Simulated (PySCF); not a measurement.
Compound: Cu(IMe)H, C5H9CuN2 (singlet state).
Structure used (PBE0-D3(BJ)/def2-SVP), in Å, numbered top down from 1:
```xyz
17
C5H9CuN2 angstrom
Cu     0.1561   -0.1383   -2.4331
C      0.0318   -0.0304   -0.5099
N      0.6662    0.8345    0.3195
C      1.5782    1.8544   -0.1436
C      0.3293    0.6146    1.6376
C     -0.5484   -0.4234    1.6407
N     -0.7112   -0.7982    0.3244
C     -1.5626   -1.8730   -0.1307
H      1.1968    2.8575    0.0973
H      2.5708    1.7232    0.3115
H      1.6647    1.7540   -1.2333
H      0.7329    1.2049    2.4559
H     -1.0588   -0.9184    2.4626
H     -1.4722   -1.9298   -1.2232
H     -1.2477   -2.8310    0.3083
H     -2.6118   -1.6781    0.1354
H      0.2573   -0.2233   -3.9590
```

Hirshfeld charges (e) from the PBE0/pcSseg-1 (pcSseg-2 on Cu) density (PySCF), one withheld:

| atom | bonded to | charge |
| --- | --- | --- |
| Cu1 | C2 H17 | ? |
| C2 | Cu1 N3 N7 | -0.0518 |
| N3 | C2 C4 C5 | -0.0031 |
| C4 | N3 H9 H10 H11 | -0.0481 |
| C5 | N3 C6 H12 | -0.0258 |
| C6 | C5 N7 H13 | -0.0258 |
| N7 | C2 C6 C8 | -0.0031 |
| C8 | N7 H14 H15 H16 | -0.0480 |
| H9 | C4 | +0.0558 |
| H10 | C4 | +0.0559 |
| H11 | C4 | +0.0537 |
| H12 | C5 | +0.0707 |
| H13 | C6 | +0.0707 |
| H14 | C8 | +0.0539 |
| H15 | C8 | +0.0559 |
| H16 | C8 | +0.0559 |
| H17 | Cu1 | -0.2961 |

What is the charge on Cu1?

The charges add up to the total charge, 0. The others sum to -0.0293, which leaves +0.0293 e for Cu1 (copper bonded to C and H); the computed value is +0.0291, the difference coming from rounding and the integration grid.

Add each hydrogen's charge to the atom that carries it.

Cu1 -0.2670, C4 +0.1173, C5 +0.0449, C6 +0.0449, C8 +0.1177. Atoms without hydrogen keep their charges.

Across which bond do the charges differ most?

Cu1–H17: +0.0291 on Cu1 against -0.2961 on H17, a difference of 0.3252 e. The lower charge is on the more electronegative element of the two (Pauling values: H 2.20, Cu 1.90).

Take the bonds between elements whose Pauling electronegativities differ by more than 0.25. In how many does the more electronegative atom carry the lower charge?

In 10 of 16; it doesn't in C2–N3, C2–N7, N3–C4, N3–C5, C6–N7 and N7–C8.

How much positive and how much negative charge does this set hold in all?

+0.5016 e on 9 atoms and -0.5018 e on 8.

The Hirshfeld scheme divides the density at each point in proportion to the densities of the neutral, spherically averaged free atoms. Geometry: PBE0-D3(BJ)/def2-SVP; no solvent, vibrations or thermal averaging.

Run time: the PBE0/pcSseg-1 Cu:pcSseg-2 NMR shielding run behind this (17 atoms in its input) took 70 s on one thread of Arm Neoverse V1, with a peak memory of 1.2 GiB. The host was shared with other jobs, which can slow a run.
